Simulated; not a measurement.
Species: Sm27+. Configuration: [Ar] 3d10 4s2 4p5 (the NIST ground configuration). Calculated with a radial shooting solver on a logarithmic mesh with Libxc functionals: Dirac Kohn-Sham, PBEsol, spin-unpolarised, spherical densities, point nucleus; open shells fill j = l - 1/2 first.

Normalised radial functions P(r) = r R(r) (large component), r in bohr:

```
   r/bohr * 4p3/2 (the largest magnitude, 1.61, reaches the edge; | marks zero)
 0.002422                             *
 0.002753                             *
 0.003104                             *
   0.0035                             *
 0.003946                             *
 0.004485                             *
 0.005056                             |*
 0.005701                             |*
 0.006428                             |*
 0.007306                             |*
 0.008237                             |*
 0.009287                             | *
  0.01047                             | *
   0.0119                             |  *
  0.01342                             |  *
  0.01513                             |   *
  0.01706                             |   *
  0.01939                             |    *
  0.02186                             |     *
  0.02465                             |      *
  0.02779                             |       *
  0.03158                             |        *
  0.03561                             |         *
  0.04015                             |          *
  0.04527                             |          *
  0.05145                             |          *
  0.05801                             |          *
  0.06541                             |         *
  0.07375                             |       *
  0.08382                             |    *
   0.0945                             | *
   0.1066                           * |
   0.1201                       *     |
   0.1365                   *         |
    0.154               *             |
   0.1736             *               |
   0.1957             *               |
   0.2224               *             |
   0.2508                   *         |
   0.2828                          *  |
   0.3188                             |   *
   0.3624                             |            *
   0.4086                             |                   *
   0.4606                             |                        *
   0.5194                             |                          *
   0.5903                             |                         *
   0.6656                             |                     *
   0.7504                             |                *
   0.8461                             |           *
   0.9616                             |      *
    1.084                             |   *
    1.222                             | *
    1.378                             |*
    1.567                             *
    1.766                             *
```

4p3/2: eigenvalue -998.76 eV, 2 radial nodes at r = 0.101, 0.299 bohr, <r> = 0.546 bohr, 90 % of the charge inside 0.779 bohr.

The run behind this took 0.13 s of wall time on one thread (processor not recorded).
